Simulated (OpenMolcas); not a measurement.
Pa3+ among 8 point charges of -1 e arranged as a square antiprism (D4d), with a polar angle of 64.7° against the regular 57.3°.

```yaml
Program: OpenMolcas
Method: CASSCF
Basis: ANO-RCC-VDZP [8s7p5d3f1g]
Scalar_Hamiltonian: DKH2, point nucleus
Active_space: 2 electrons in 7 orbitals (5f)
State_averaging: 2S+1 = 3 even, 21 roots; 2S+1 = 1 even, 28 roots kept (CI in the orbitals of an earlier block)
Spin-orbit_coupling: state interaction with AMFI integrals over the reference wave functions
```

All point charges move together. At R = 2.74 Å the width of the lowest J multiplet is 2678 cm-1, and at R = 2.93 Å it is 2142 cm-1.

Q: A third run gives 1640 cm-1. What distance was it run at?

A: With a power law R^-n the two known points give n = -ln(2142 / 2678) / ln(2.93 / 2.74) = 3.33. Then R = 2.74 × (2678 / 1640)^(1/3.33) = 3.175 Å. The run was at 3.18 Å, so the estimate is off by -0.005 Å.

This is an electrostatic model: the charges have no orbitals. An unlabelled pair can be two single states that coincide in this model. No measured value stands beside these numbers.

Run times: 3 timed runs behind this needed 14 to 16 s of wall time each, on one thread of Arm Neoverse V1 (where recorded). Launch command: `OMP_NUM_THREADS=1 MOLCAS_MEM=2252 MOLCAS_PROJECT=a pymolcas a.inp > a.log`. Some hosts were shared, so the times are rough.
